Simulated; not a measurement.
Reaction (ligand exchange at the Sn–N bond): `C=[N][SnH2][CH3]` + `N=C=O` → `[CH3][SnH2][N]=C=O` + `C=N`

Isolated molecules relaxed with PBE0-D4/def2-TZVP; ΔE leaves out vibrations. CBS: MP2 limit from def2 TZ/QZ plus the TZ coupled-cluster correction, frozen cores. This one scheme is used for every species. Elements past krypton have def2 core potentials. For Sn outer-core shells are correlated without core-valence functions, which leaves a few kJ/mol of doubt a bond. Each species was taken in one conformer, which may not be the lowest.

`C=[N][SnH2][CH3]`:

Z-matrix (Å, degrees):
```
Sn
N 1 2.059
C 1 2.131 2 106.3
H 1 1.720 2 107.7 3 121.0
H 1 1.708 2 106.7 3 -119.6
C 2 1.257 1 119.5 3 -122.1
H 3 1.090 1 109.7 2 63.8
H 3 1.090 1 109.2 2 -55.7
H 3 1.090 1 110.5 2 -175.8
H 6 1.104 2 125.7 1 -0.7
H 6 1.100 2 119.7 1 179.3
```

`N=C=O`:

Cartesian coordinates in Å:
```
N -0.505 -0.080 -0.570
C 0.167 -0.170 0.430
O 0.734 -0.368 1.423
H -0.396 0.619 -1.283
```

`[CH3][SnH2][N]=C=O`:

Cartesian coordinates in Å:
```
C 0.228 -0.141 1.807
Sn 0.746 0.304 -0.203
N -1.016 0.182 -1.206
C -1.466 -0.202 -2.249
O -1.967 -0.559 -3.244
H -0.173 -1.152 1.862
H -0.529 0.565 2.146
H 1.105 -0.066 2.451
H 1.280 1.905 -0.438
H 1.791 -0.836 -0.925
```

`C=N`:

Cartesian coordinates in Å:
```
C -0.304 0.022 0.244
N 0.298 -0.457 -0.755
H 0.091 0.812 0.894
H -1.293 -0.364 0.498
H 1.208 -0.012 -0.881
```

| species | CCSD(T)/CBS(def2) energy (Eh) |
| --- | --- |
| `C=[N][SnH2][CH3]` | -349.00461 |
| `N=C=O` | -168.51995 |
| `[CH3][SnH2][N]=C=O` | -423.02441 |
| `C=N` | -94.52360 |

Q: Work out ΔE.

A: ΔE = (-423.02441) + (-94.52360) − (-349.00461) − (-168.51995) = -0.02345 Eh = -61.6 kJ/mol.

Largest T1 diagnostic among the species: 0.018.

In def2-TZVPP, CCSD(T) changes the Hartree–Fock value by +16.9 kJ/mol (the triples alone add +3.4 kJ/mol) and MP2 changes it by +18.0 kJ/mol. From PBE to PBE0 (25 % exact exchange), in def2-TZVPP and without D4, ΔE moves by −8.1 kJ/mol.

Wall times of runs on species here (4 to 11 atoms): PBE0-D4/def2-TZVPP single point (4 runs), 0.8 to 4 s each on 2 to 4 threads; CCSD(T)/def2-TZVPP single point (4 runs), 2.5 s to 2.7 min each on 2 to 4 threads, plus one NVIDIA H100 GPU for one of the runs; PBE0-D4/def2-TZVP vibrational analysis (3 runs), 11 to 53 s each on 2 threads, plus one NVIDIA H100 GPU for one of the runs; PBE0-D4/def2-TZVP relaxation (4 runs), 8.5 to 71 s each on 2 to 4 threads, plus one NVIDIA H100 GPU for one of the runs. They ran on AMD EPYC 7R13 or Arm Neoverse V2 (where recorded). Some hosts and some GPUs were shared, and the program was a development build.
